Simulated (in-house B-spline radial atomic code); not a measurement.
Atomic self-consistent-field run: Bk⁶⁺ (with a hole in an inner shell). Computed with a radial B-spline atomic code at the basis-set limit: Dirac-Hartree-Fock, average of configuration, Fermi nucleus of rms radius 5.81532 fm.

Command:
```bash
python run_scf.py task.json out
```
Settings (nuclear radius in fm, mass in u):
```
Z                97
configuration    1s2 2s2 2p6 3s2 3p6 3d10 4s1 4p6 4d10 4f14 5s2 5p6 5d10 5f6 6s2 6p6
hamiltonian      dirac
method           hf
spin_polarised   False
nucleus          fermi
rms_radius       5.81532
atomic_mass      247.07031
speed_of_light   137.035999084
```

Output (hartree, bohr):
```
 radial grid: 68 intervals, B-splines of order 8, outer radius 28.6567 bohr

 iter        energy (Eh)    residual
    1      -32085.045349    2.16e+00
    2      -32104.434047    6.10e-01
    3      -32110.856588    1.71e-01
    4      -32111.328617    5.99e-02
    5      -32111.374392    1.91e-02
    6      -32111.380664    7.28e-03
    7      -32111.381400    4.02e-04
    8      -32111.381404    1.51e-04
    9      -32111.381405    4.71e-06
   10      -32111.381405    6.50e-07

 total energy                    -32111.38140
 kinetic                           40440.7259
 electron-nucleus                 -83599.4853
 electron-electron                 11047.3780

 first-order corrections (not in the total)
   Gaunt                            50.9400
   retardation                      -5.3366
   frequency dependence             -1.3058
   self-energy                      42.6572
   Uehling                         -11.5756
   Wichmann-Kroll                    0.6528
   recoil                            0.0394

 orbital      occ     eigenvalue          <r>       <r^2>       <1/r>     <1/r^2>       <r^4>       r_max    small
 1s1/2      2.000     -4876.3292     0.012602  0.00022482     135.016     52074.8 1.47331e-07    0.007362  1.44e-01
 2s1/2      2.000      -940.5794    0.0520073  0.00327961     34.5673     8693.92 1.94214e-05     0.04469  3.44e-02
 2p1/2      2.000      -908.0315    0.0418247  0.00223519     34.5244     2828.28  1.0953e-05     0.03143  3.46e-02
 2p3/2      4.000      -724.1732    0.0527212  0.00339077     24.2275     807.959 2.26718e-05     0.04099  2.86e-02
 3s1/2      2.000      -247.9618     0.135715   0.0212543     12.4981     2072.66 0.000689467      0.1265  1.19e-02
 3p1/2      2.000      -233.1785     0.127083   0.0189803     12.4132     704.256 0.000578151      0.1167  1.19e-02
 3p3/2      4.000      -189.7986     0.146488   0.0249832     9.69382     205.058 0.000979653      0.1355  1.01e-02
 3d3/2      4.000      -166.7082     0.126111   0.0186719     9.57578      115.87 0.000615044      0.1039  9.98e-03
 3d5/2      6.000      -158.2421     0.131763    0.020256     9.05725     100.992 0.000712407      0.1088  9.56e-03
 4s1/2      1.000       -69.9737     0.293631   0.0975399     5.35907     575.037    0.013674      0.2808  4.40e-03
 4p1/2      2.000       -62.7681     0.290172   0.0959439       5.264     194.516   0.0134524       0.276  4.32e-03
 4p3/2      4.000       -50.9484     0.326512    0.121125     4.35275     58.1544   0.0213087       0.311  3.68e-03
 4d3/2      4.000       -40.2549     0.320728    0.118467     4.17934     31.8378   0.0214744       0.298  3.47e-03
 4d5/2      6.000       -38.0984     0.331388    0.126235     3.99741     27.8351   0.0242938       0.308  3.31e-03
 4f5/2      6.000       -23.8663     0.315255    0.115461     3.74453     16.8943   0.0231043      0.2587  2.95e-03
 4f7/2      8.000       -23.2826      0.32033     0.11905      3.6768     16.2198   0.0244779       0.263  2.89e-03
 5s1/2      2.000       -18.9958     0.598793    0.400982     2.43173     156.883    0.224376      0.5739  1.51e-03
 5p1/2      2.000       -16.1380     0.618308    0.428939     2.31064     50.0137    0.260707      0.5858  1.39e-03
 5p3/2      4.000       -13.0997     0.691723    0.536465     1.97652     15.3095    0.407935      0.6542  1.17e-03
 5d3/2      4.000        -8.7204     0.756201    0.647808     1.76633     7.52598    0.623589      0.6939  9.66e-04
 5d5/2      6.000        -8.2447     0.781373    0.691257     1.69585     6.57208    0.709792       0.716  9.11e-04
 5f5/2      2.571        -3.5145     0.995221     1.15419     1.29888     2.85415     2.26043      0.8334  5.66e-04
 5f7/2      3.429        -3.4424      1.01317      1.1962     1.27343     2.72281     2.43016      0.8471  5.48e-04
 6s1/2      2.000        -5.2745      1.26531      1.7805      1.0665     35.3119     4.42483       1.183  4.07e-04
 6p1/2      2.000        -4.2441      1.35924     2.05953    0.982623     10.6624     5.98773       1.259  3.54e-04
 6p3/2      4.000        -3.6011      1.53206     2.61073    0.846826     3.22791     9.56568       1.419  2.81e-04
```

Cost of the run: 1.7 s on 1 thread of Arm Neoverse V1, on a shared host.

For the Dirac Hamiltonian the kinetic term is c α·p + (β - 1)c².
